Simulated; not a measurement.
The numbers below are computed, except where a source is named.
All-electron atom: the fermium ion Fm3+ in [Rn] 5f11. Code: a radial shooting solver on a logarithmic mesh with Libxc functionals. Model: Dirac Kohn-Sham, LDA (Slater exchange, Perdew-Wang correlation), spin-unpolarised, spherical densities, point nucleus; open shells fill j = l - 1/2 first.

Radial electron density D(r) = 4 pi r^2 rho(r):

```
   r/bohr * D(r) (the largest magnitude, 195, reaches the edge; | marks zero)
 0.002039 |                      *
 0.002786 |                             *
 0.003806 |                                    *
 0.005158 |                                          *
 0.007047 |                                             *
 0.009627 |                                            *
  0.01315 |                                        *
  0.01797 |                                       *
  0.02455 |                                              *
  0.03353 |                                                      *
  0.04545 |                                                    *
  0.06209 |                                             *
  0.08482 |                                                  *
   0.1159 |                                                     *
   0.1583 |                                      *
   0.2163 |                                      *
   0.2955 |                                     *
   0.4004 |                   *
   0.5471 |              *
   0.7474 |           *
    1.021 |      *
    1.395 |   *
    1.906 |*
    2.603 *
    3.528 *
     4.82 *
```

D(r) has 4 maxima, at r = 0.00739, 0.0372, 0.105, 0.254 bohr, and minima at 0.0159, 0.0651, 0.184 bohr, inside which lie 2.12, 10.75, 30.38 electrons.

Run time: the calculation behind this took 0.34 s (wall time) on one thread of Arm Neoverse N1. The host was shared with other jobs.
